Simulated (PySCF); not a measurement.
# Am (americium, neutral) across methods

[Rn] 5f7 7s2, high-spin 8S determinant. Computed with PySCF 2.14 in cc-pVDZ-X2C, with the spin-free X2C one-electron Hamiltonian (Gaussian nucleus).

```csv
method,E (hartree),mean ε 7s α (eV),mean ε 7s β (eV),mean ε 5f α (eV),Σ⟨r²⟩ (bohr²),⟨S²⟩
PBE,-30394.14,-4.015,-3.562,-3.561,96.23,15.759
r2SCAN,-30393.19,-4.096,-3.578,-3.887,97.72,15.772
PBE0,-30393.30,-4.493,-4.090,-5.450,96.73,15.759
UHF,-30384.87203,-5.302,-4.957,-10.665,101.4,15.766
```

Problem. Estimate the same row for LDA.

Solution. E (hartree) = -30376.59; mean ε 7s α (eV) = -4.199; mean ε 7s β (eV) = -3.758; mean ε 5f α (eV) = -3.639; Σ⟨r²⟩ (bohr²) = 95.17; ⟨S²⟩ = 15.757.

Spin-orbit coupling, which splits the p, d and f shells strongly at this Z, is absent.
